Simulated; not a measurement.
A set of 12 reactions (redistribution), with CCSD(T)/CBS values in kJ/mol:

| reaction | ΔE |
| --- | --- |
| `C/C([SiH3])=N\[SiH3]` + `CNB[SiH3]` → `[SiH3]BN[SiH3]` + `C/N=C(\C)[SiH3]` | -8.9 |
| `F[SiH2]S[SiH2]Cl` + `CO[SiH](C)C` → `CO[SiH](F)S[SiH2]Cl` + `C[SiH2]C` | -15.6 |
| `[GeH3][SiH2][GeH2][GeH3]` + `[SiH3][GeH2][GaH2]` → `[GaH2][GeH3]` + `[SiH3][GeH2][SiH2][GeH2][GeH3]` | 0.7 |
| `[NH2][GaH][O][SiH2]O` + `O=C[SiH2][SiH2]F` → `[NH2][GaH][SiH2]C=O` + `O[SiH2]O[SiH2]F` | -75.4 |
| `C[NH][Al]1[BH][S]1` + `[CH3][Ga]([Cl])[Cl]` → `[CH3][Al]1[BH][S]1` + `C[NH][Ga]([Cl])[Cl]` | 34.0 |
| `O[Si](O)(Cl)[SiH](Cl)Cl` + `[SeH][SnH3]` → `O[SiH](Cl)[SiH](Cl)Cl` + `[OH][SnH2][SeH]` | 86.5 |
| `[F][In]([O][SiH3])[O][SiH3]` + `[OH][In]([SH])[Cl]` → `[F][In]([SH])[O][SiH3]` + `[OH][In]([Cl])[O][SiH3]` | -4.5 |
| `F[SiH2]S[SiH2]Cl` + `COB(C)O` → `CO[SiH2]S[SiH2]Cl` + `CB(O)F` | 21.3 |
| `B[Se]C(C)O` + `F[SiH2]O[SiH3]` → `B[Se][SiH2]F` + `CC(O)O[SiH3]` | 89.6 |
| `C[N](C)[Ga]([N](C)C)[N](C)C` + `CC(C)O[SiH3]` → `CC(C)[O][Ga]([N](C)C)[N](C)C` + `CN(C)[SiH3]` | 24.8 |
| `[F][GeH2][I]` + `C[SiH2][SiH](F)F` → `[CH3][GeH2][I]` + `F[SiH2][SiH](F)F` | -61.7 |
| `[BH2][AlH][BH]O` + `BC(=C)C[SiH3]` → `[BH2][AlH][CH2][SiH3]` + `BC(=C)BO` | -107.1 |

Program: an electronic-structure code. Geometries: PBE0-D4/def2-TZVP. ΔE: electronic, gas phase. CCSD(T)/CBS adds triple-zeta CCSD(T) − MP2 to the extrapolated MP2 energy (def2 sets, frozen cores). Double bonds are as drawn, so ΔE can hold a change between cis and trans. Functionals use def2-TZVPP. Elements past krypton have def2 core potentials. For Ga, Ge, I, In, Se, Sn outer-core shells are correlated without core-valence functions, which leaves a few kJ/mol of doubt a bond. Scalar relativity is left out up to krypton. Each species was taken in one conformer, which may not be the lowest.

Question: Give the mean, mean absolute and largest difference (level minus CCSD(T)/CBS, kJ/mol) for: r2SCAN-D4, PBE0-D4, ωB97X-V, ωB97M-V, r2SCAN, PBE0, MP2/def2-TZVPP, SCS-MP2/def2-TZVPP, CCSD/def2-TZVPP, CCSD(T)/def2-TZVPP, HF/def2-QZVPP, SCS-MP2/def2-QZVPP, HF/CBS(def2), CCSD/CBS(def2). (An estimate is asked.)

Answer: The calculation gave: 
```csv
level,mean,mean absolute,largest
r2SCAN-D4,0.8,3.2,12.5
PBE0-D4,0.8,4.7,-12.3
ωB97X-V,0.7,3.8,10.2
ωB97M-V,0.1,3.3,8.8
r2SCAN,0.9,3.2,12.2
PBE0,1.3,4.3,-12.1
MP2/def2-TZVPP,0.1,2.2,6.1
SCS-MP2/def2-TZVPP,0.7,1.7,6.0
CCSD/def2-TZVPP,0.9,1.7,9.2
CCSD(T)/def2-TZVPP,0.7,2.0,6.6
HF/def2-QZVPP,0.8,4.0,13.9
SCS-MP2/def2-QZVPP,0.4,1.1,6.6
HF/CBS(def2),0.9,4.0,13.7
CCSD/CBS(def2),0.1,0.9,2.6
```

The largest T1 diagnostic in the set is 0.016, for `[NH2][GaH][SiH2]C=O` (customary mark 0.02).

CCSD(T)/CBS is a level of theory with its own doubt, and the functionals carry their triple-zeta basis error, so these figures describe this set and don't rank the functionals.

Wall-clock times of runs on species here (5 to 30 atoms): PBE0-D4/def2-TZVPP single point (47 runs), 0.85 to 13 s each on 2 to 11 threads, plus one NVIDIA H100 GPU for 9 of the runs; wB97X-V/def2-TZVPP single point (47 runs), 2 to 19 s each on 2 to 11 threads, plus one NVIDIA H100 GPU for 9 of the runs; MP2/def2-QZVPP single point (45 runs), 3.7 to 46 s each on 2 to 11 threads, plus one NVIDIA H100 GPU for 11 of the runs; PBE0-D4/def2-TZVP vibrational analysis (27 runs), 24 s to 5.2 min each on 2 to 4 threads, plus one NVIDIA H100 GPU for 2 of the runs. They ran on various AMD EPYC, Arm Neoverse and Intel Xeon processors (where recorded). Some hosts and some GPUs were shared with other jobs. The program was a development build.
